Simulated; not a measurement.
Reaction (formal exchange of groups at a Ge–C bond): `[F][GeH2][CH2][GeH3]` + `C[SiH3]` → `C[SiH2][GeH2][F]` + `[CH3][GeH3]`

Computed with an electronic-structure code on PBE0-D4/def2-TZVP structures; ΔE is electronic, products minus reactants. CCSD(T)/CBS is the MP2 limit (def2-TZVPP, def2-QZVPP) plus CCSD(T) − MP2 in def2-TZVPP, frozen cores. This one scheme is used for every species. Functionals use def2-TZVPP. B3LYP here is the variant with VWN-RPA as its local correlation; programs differ in this. For Ge outer-core shells are correlated without core-valence functions, which leaves a few kJ/mol of doubt a bond. Scalar relativity is left out up to krypton. Each species was taken in one conformer, which may not be the lowest.

(1) Is it downhill or uphill in electronic energy at CCSD(T)/CBS, and by how much? (Estimate.)

(2) What do these levels give: PBE-D4, r2SCAN-D4, ωB97M-V, B2PLYP, r2SCAN, B3LYP, MP2/def2-TZVPP, SCS-MP2/def2-TZVPP, SCS-MP2/def2-QZVPP, HF/CBS(def2), MP2/CBS(def2), CCSD/CBS(def2)? (Best estimate.)

Largest T1 diagnostic among the species: 0.012.

## Answers

(1) Computed: Downhill: ΔE = -10.9 kJ/mol.

(2) Computed: PBE-D4 -27.9, r2SCAN-D4 -21.1, ωB97M-V -14.9, B2PLYP -15.6, r2SCAN -21.2, B3LYP -22.6, MP2/def2-TZVPP -4.4, SCS-MP2/def2-TZVPP -4.8, SCS-MP2/def2-QZVPP -5.4, HF/CBS(def2) -9.5, MP2/CBS(def2) -6.0, CCSD/CBS(def2) -11.1 kJ/mol.

From PBE to PBE0 (25 % exact exchange), in def2-TZVPP and without D4, ΔE moves by +4.4 kJ/mol.

Wall times of runs on species here (8 to 11 atoms): PBE-D4/def2-TZVPP single point (4 runs), 0.75 to 4.1 s each; B97M-V/def2-TZVPP single point (3 runs), 2.5 to 10 s each; wB97M-V/def2-TZVPP single point (4 runs), 2.7 to 19 s each; PBE0-D4/def2-TZVP vibrational analysis (3 runs), 18 s to 2.4 min each. They ran on 2 to 4 threads of AMD EPYC 7R13 or Arm Neoverse V2 (where recorded). Some hosts were shared, and the program was a development build.
